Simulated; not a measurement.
Basis sets compared for the cluster TaC8⁺. The state is a singlet with charge 1. Geometry PBE-D4/def2-SVP. The program on 4 threads of Arm Neoverse V1 on a shared host; times are rough, and most runs start from earlier orbitals.

```xyz
9

Ta    0.520    2.375   -0.514
C     0.695   -1.715   -0.215
C     0.897   -0.514   -0.814
C    -0.162    0.662   -0.974
C    -0.262   -1.701    0.665
C     1.468    0.708   -1.077
C    -1.270   -1.157    1.356
C    -0.727    1.218    0.462
C    -1.159    0.123    1.112
```

In the def2 sets Ta takes a core potential; there is no spin–orbit coupling. The restricted singlet is unstable towards broken spin symmetry in Hartree–Fock (as tested in another run); at PBE-D4/def2-SVP, PBE-D4/def2-TZVP, PBE0-D4/def2-SVP, PBE0-D4/def2-TZVP this wasn't settled. No other spin state of charge 1 was run. Another isomer (singlet) lies 0.96 eV lower at PBE0-D4/def2-TZVP; other spin states weren't run for this one.

```
           level  functions  energy (Eh)  HOMO (eV)  LUMO (eV)  wall time
 PBE-D4/def2-SVP        144    -360.6137     -10.44      -9.25      2.2 s
PBE0-D4/def2-SVP        144    -360.5282     -11.26      -8.56      2.8 s
```

Question: Estimate the rows for PBE-D4/def2-TZVP (with forces), PBE0-D4/def2-TZVP.

Answer: 
| level | functions | energy (Eh) | HOMO (eV) | LUMO (eV) | wall time |
| --- | --- | --- | --- | --- | --- |
| PBE-D4/def2-TZVP (with forces) | 288 | -360.9463 | -10.39 | -9.20 | 5.5 s |
| PBE0-D4/def2-TZVP | 288 | -360.8648 | -11.18 | -8.48 | 7.5 s |
